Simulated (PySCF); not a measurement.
## Static response to an electric field

Compound: C2H11NSi4.
Structure used (GFN2-xTB), in Å, numbered top down from 1:
```
atom  x, y, z in Å
N1     2.690    0.528    1.939
C2     2.574    0.957    0.882
Si3    2.327    1.574   -0.864
Si4    0.966    0.064   -1.971
C5    -0.120   -0.891   -0.737
Si6   -1.351    0.151    0.286
Si7   -2.668   -1.215    1.605
H8     3.703    1.708   -1.362
H9     1.797    2.929   -0.670
H10    1.771   -0.899   -2.742
H11    0.102    0.750   -2.943
H12   -0.676   -1.659   -1.278
H13    0.530   -1.426   -0.043
H14   -2.127    0.951   -0.679
H15   -0.552    1.129    1.043
H16   -3.763   -0.482    2.246
H17   -3.297   -2.291    0.828
H18   -1.914   -1.872    2.675
```

Level: CAM-B3LYP/def2-SVPD (PySCF), static field, nuclei fixed, core orbitals frozen in the response. The polarisability tensor in these axes (au):

```
x   145.80  16.19 -13.13
y    16.19 125.23  -7.83
z   -13.13  -7.83 143.89
```

Question: Give the principal values, the mean and the anisotropy Δα = √{½[(α1 − α2)² + (α2 − α3)² + (α1 − α3)²]}.

Answer: Principal values 116.32, 133.10 and 165.50 au; mean 138.31 au = 20.50 Å³ = 22.80 × 10⁻⁴⁰ C²·m²/J; Δα = 43.30 au (31 % of the mean).

Question: What is the dipole moment, and where does it point?

Answer: (-1.07, 0.19, -3.41) D, 3.58 D in size, pointing from the negative to the positive side. Measured along this direction, the outermost atoms are N1 at the negative end and H11 at the positive end.

Question: Find the Langevin capture rate constant for NO+ (29.998 u) meeting this molecule (160.997 u), k = 2.342 × 10⁻⁹ cm³/s × √(α in Å³ / reduced mass in u).

Answer: The reduced mass is 25.29 u, so k = 2.11 × 10⁻⁹ cm³/s. The formula leaves out the permanent dipole, which adds to the capture rate.

Question: Give the principal axes and the span of the nuclei along them.

Answer: Largest value along (0.71, 0.40, -0.58), where the nuclei span 8.28 Å; middle along (0.52, 0.26, 0.82), 5.27 Å; least along (-0.47, 0.88, 0.02), 3.52 Å. The response follows the extents in order.

Question: Molar refractivity from α?

Answer: Lorentz–Lorenz: R = (4π/3)N_A α = 2.5225 cm³/(mol·Å³) × 20.50 Å³ = 51.7 cm³/mol, in the limit of long wavelengths.

Question: In a dilute gas of rigid molecules at 250 K, how does the orientational term μ²/3kT compare with the electronic polarisability?

Answer: In Gaussian units μ²/3kT = 123.56 Å³ against 20.50 Å³, a ratio of 6.03; the Debye molar polarisation (4π/3)N_A(α + μ²/3kT) is 363.4 cm³/mol, leaving out the vibrational part.

Question: What depolarisation ratio follows for Rayleigh scattering of linearly polarised light, taking the static tensor?

Answer: ρ = 3Δα²/(45ᾱ² + 4Δα²) = 5624.7/(860802 + 7499.6) = 0.00648.

Geometry: GFN2-xTB, one conformer, isolated molecule.

Cost: the TDDFT CAM-B3LYP/def2-SVPD run behind this (18 atoms in its input) took 2.7 min (wall time) on one thread of Arm Neoverse N1, with a peak memory of 1.1 GiB. The host was shared with other jobs.
